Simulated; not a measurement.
C3H5FZn can be A, `F[C@H]1C[C@@H]1[ZnH]`, or B, `C/C(F)=[CH]\[ZnH]`.

Computed with an electronic-structure code on PBE0-D4/def2-TZVP structures; ΔE is electronic, products minus reactants. CBS: MP2 limit from def2 TZ/QZ plus the TZ coupled-cluster correction, frozen cores. DFT in def2-TZVPP. B3LYP here is the variant with VWN-RPA as its local correlation; programs differ in this. Scalar relativity is left out up to krypton.

Q: Which is lower in electronic energy at CCSD(T)/CBS, and by how much? (An estimate is asked.)

A: Computed: B, by 17.3 kcal/mol.

Q: Give E(B) − E(A) in kcal/mol with MP2/def2-TZVPP, B2PLYP, HF/def2-TZVPP, CCSD/def2-TZVPP, B3LYP, PBE-D4, B3LYP-D4. (Estimate.)

A: the program gave: MP2/def2-TZVPP -15.3, B2PLYP -18.2, HF/def2-TZVPP -19.4, CCSD/def2-TZVPP -16.6, B3LYP -18.8, PBE-D4 -16.0, B3LYP-D4 -19.1. None reverses the order clearly.

Largest T1 diagnostic: 0.014.

From PBE to PBE0 (25 % exact exchange), in def2-TZVPP and without D4, E(B) − E(A) moves by +1.5 kcal/mol. In def2-TZVPP, CCSD(T) changes the Hartree–Fock value by +2.3 kcal/mol (the triples alone add −0.5 kcal/mol) and MP2 changes it by +4.1 kcal/mol.

Wall-clock times of runs on species here (10 atoms): PBE-D4/def2-TZVPP single point (2 runs), 2.3 to 3.1 s each; PBE0-D4/def2-TZVP vibrational analysis, 2.4 min. They ran on 4 threads of Arm Neoverse V1 or Intel Xeon at 2.6 GHz. The hosts were shared, so the times are rough. The program was a development build.
